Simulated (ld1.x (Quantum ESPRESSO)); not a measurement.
**La: PAW pseudisation with PBE, scalar-relativistic reference atom.**

ld1.x (Quantum ESPRESSO) 7.5 input, shortened:

```
&input
   title='La', zed=57., rel=1, dft='PBE', iswitch=3,
   config='[Xe] 4f0 5d1.5 6s1.5 6p0'
 /
 &inputp
   pseudotype=3, lpaw=.true., tm=.true., lloc=-2, rcloc=3.15,
   nlcc=.false.,
   which_augfun='PSQ', rmatch_augfun=1.85
 /
8
5S  1  0   2.00   0.00  2.10  2.25  0.0
6S  2  0   1.50   0.00  2.10  2.25  0.0
5P  2  1   6.00   0.00  2.50  3.15  0.0
6P  3  1   0.00   0.00  2.50  3.15  0.0
5D  3  2   1.50   0.00  1.95  2.65  0.0
5D  3  2   0.00   3.00  1.95  2.65  0.0
4F  4  3   0.00   0.00  1.65  2.05  0.0
4F  4  3   0.00   1.35  1.65  2.05  0.0
 &test
   configts(1)='4f0 5s2 5p6 5d1.5 6s1.5 6p0'
 /
```

(1) Does this generation succeed?

Results:

(1) No. ld1.x (Quantum ESPRESSO) 7.5 stopped with "new_paw_hamiltonian: negative rho": the spherical valence density built from the smooth waves and the augmentation charge turned negative at some radius.

Cost: the calculation behind this lasted 0.25 s of wall time on one thread (processor not recorded).
